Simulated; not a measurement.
Results of a calculation; reference values are marked as such.
Np, configuration [Rn] 5f4 6d1 7s2 (the NIST ground configuration).

Level of theory: Dirac Kohn-Sham, OLYP, spin-unpolarised, spherical densities, point nucleus; open shells are shared between the two j in proportion to 2j + 1 (a radial shooting solver on a logarithmic mesh with Libxc functionals).

Energy parts (eV):
| part | energy |
|---|---|
| total | -786100.74 |
| kinetic | 970708.62 |
| electron-nucleus | -2036007.12 |
| Hartree | 292746.22 |
| exchange-correlation | -13548.45 |

Orbitals (lengths in bohr, moments of r in powers of bohr; r(max) is where P^2 peaks):
orbital     occ.  eigenvalue (eV)    r(max)      <r^2>       <r^4>
1s1/2          2        -118928.8  0.007952  0.0002534   1.844e-07
2s1/2          2        -22312.01   0.04772   0.003728  0.00002489
2p1/2          2        -21516.10   0.03397   0.002565  0.00001421
2p3/2          4        -17475.04   0.04304   0.003729  0.00002734
3s1/2          2        -5654.832    0.1348    0.02413   0.0008850
3p1/2          2        -5294.613    0.1247    0.02166   0.0007500
3p3/2          4        -4360.472    0.1427    0.02777    0.001207
3d3/2          4        -3795.838    0.1096    0.02080   0.0007615
3d5/2          6        -3607.367    0.1144    0.02242   0.0008722
4s1/2          2        -1451.523    0.2998     0.1116     0.01786
4p1/2          2        -1289.021    0.2957     0.1112     0.01816
4p3/2          4        -1043.864    0.3305     0.1385     0.02797
4d3/2          4        -786.7225    0.3180     0.1375     0.02914
4d5/2          6        -741.7603    0.3279     0.1461     0.03282
4f5/2          6        -403.2866    0.2780     0.1388     0.03429
4f7/2          8        -391.4406    0.2823     0.1430     0.03632
5s1/2          2        -325.0544    0.6210     0.4765      0.3182
5p1/2          2        -261.4752    0.6384     0.5168      0.3810
5p3/2          4        -202.5406    0.7105     0.6440      0.5924
5d3/2          4        -109.7566    0.7656     0.8116      0.9944
5d5/2          6        -100.9770    0.7891     0.8661       1.135
6s1/2          2         -49.8075     1.318      2.306       7.630
6p1/2          2         -31.3065     1.437      2.895       12.47
6p3/2          4         -21.6302     1.632      3.841       22.34
5f5/2    1.71429          -4.8204     1.007      2.367       13.51
7s1/2          2          -3.9818     3.427      18.60       558.8
5f7/2    2.28571          -3.8396     1.027      2.556       16.55
6d3/2        0.4          -2.3505     2.258      11.76       296.1
6d5/2        0.6          -1.8181     2.389      14.13       449.0
7p1/2          0          -1.3780     4.404      39.63        2791
7p3/2          0          -0.9110     5.490      59.29        6010

The highest occupied level is 6d5/2 at -1.818 eV. For comparison, the ionisation energy in NIST's Atomic Spectra Database is 6.266 eV (measured). In exact Kohn-Sham theory the highest level is minus the ionisation energy, but local and semilocal functionals leave it too shallow, through self-interaction and a potential that decays too fast; potentials with the right tail come closer. Summed over all electrons, <r^2> = 103.9 bohr^2, which gives a Langevin (diamagnetic) susceptibility term of -82.3 x 10^-6 cm^3/mol.

Beside tabulated values, note that spin-unpolarised runs miss the spin-polarisation part of the exchange energy of open shells.

The calculation behind this took 0.25 s of wall time on one thread of Intel Xeon Platinum 8375C. The host was shared with other jobs, which can slow a run.
